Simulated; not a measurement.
Reaction (redistribution): `[SiH3]N[AsH2]` + `OBCCO` → `OBC[SiH3]` + `OCN[AsH2]`

Computed with an electronic-structure code on PBE0-D4/def2-TZVP structures; ΔE is electronic, products minus reactants. CBS: MP2 limit from def2 TZ/QZ plus the TZ coupled-cluster correction, frozen cores. DFT in def2-TZVPP. B3LYP here is the variant with VWN-RPA as its local correlation; programs differ in this. For As outer-core shells are correlated without core-valence functions, which leaves a few kJ/mol of doubt a bond. Scalar relativity is left out up to krypton. Each species was taken in one conformer, which may not be the lowest.

`[SiH3]N[AsH2]`:

```xyz
9

Si    0.244   -1.081    0.425
N     0.752    0.466   -0.129
As   -0.356    1.821   -0.710
H    -0.610   -1.004    1.645
H     1.455   -1.887    0.735
H    -0.559   -1.749   -0.633
H     1.686    0.786    0.067
H    -1.139    0.991   -1.726
H    -1.473    1.656    0.327
```

`OBCCO`:

Cartesian coordinates in Å:
```
O -0.113 -2.457 -0.507
B 0.062 -1.376 0.290
C 0.337 0.017 -0.367
C -0.285 1.198 0.357
O 0.152 2.451 -0.129
H -0.237 -3.274 -0.017
H 0.029 -1.518 1.488
H 1.429 0.152 -0.349
H 0.046 0.008 -1.424
H -0.005 1.181 1.414
H -1.382 1.132 0.316
H -0.033 2.485 -1.071
```

`OBC[SiH3]`:

```xyz
11

O     1.109   -0.553    1.825
B     0.481    0.422    1.120
C    -0.774    0.055    0.283
Si   -0.315   -0.249   -1.515
H     1.892   -0.242    2.284
H     0.932    1.540    1.132
H    -1.498    0.876    0.271
H    -1.263   -0.853    0.650
H    -1.532   -0.538   -2.321
H     0.354    0.947   -2.096
H     0.614   -1.405   -1.632
```

`OCN[AsH2]`:

Cartesian coordinates in Å:
```
O -2.029 -0.274 0.312
C -0.653 -0.092 0.496
N -0.028 0.347 -0.728
As 1.820 0.381 -0.831
H -2.136 -0.863 -0.442
H -0.564 0.630 1.318
H -0.151 -1.020 0.803
H -0.412 1.234 -1.032
H 1.995 -1.101 -0.518
H 2.158 0.759 0.622
```

(1) Is it downhill or uphill in electronic energy at CCSD(T)/CBS, and by how much? (An estimate is asked.)

(2) What do these levels give: B3LYP-D4, B2PLYP, MP2/def2-TZVPP, CCSD/def2-TZVPP, HF/def2-QZVPP, SCS-MP2/def2-QZVPP? (Estimate.)

Largest T1 diagnostic among the species: 0.012.

## Answers

(1) The calculation gave: Uphill: ΔE = +44.0 kJ/mol.

(2) The program gave: B3LYP-D4 42.5, B2PLYP 43.8, MP2/def2-TZVPP 43.3, CCSD/def2-TZVPP 44.6, HF/def2-QZVPP 55.8, SCS-MP2/def2-QZVPP 47.6 kJ/mol.

From PBE to PBE0 (25 % exact exchange), in def2-TZVPP and without D4, ΔE moves by +5.0 kJ/mol. In def2-TZVPP, CCSD(T) changes the Hartree–Fock value by −12.6 kJ/mol (the triples alone add −2.8 kJ/mol) and MP2 changes it by −11.1 kJ/mol.

Wall times of runs on species here (9 to 12 atoms): PBE0-D4/def2-TZVPP single point (4 runs), 1.9 to 4.1 s each on 2 to 4 threads; B3LYP-D4/def2-TZVPP single point (4 runs), 3.1 to 7 s each on 2 to 4 threads; MP2/def2-QZVPP single point (4 runs), 16 to 29 s each on 2 to 4 threads; PBE0-D4/def2-TZVP relaxation (4 runs), 26 s to 2.3 min each on 2 to 4 threads; CCSD(T)/def2-TZVPP single point (4 runs), 1.7 to 3.9 min each on 2 to 4 threads; PBE0-D4/def2-TZVP vibrational analysis (2 runs), 2.5 to 3.4 min each on 2 threads. They ran on various AMD EPYC, Arm Neoverse and Intel Xeon processors. The hosts were shared, so the times are rough. The program was a development build.
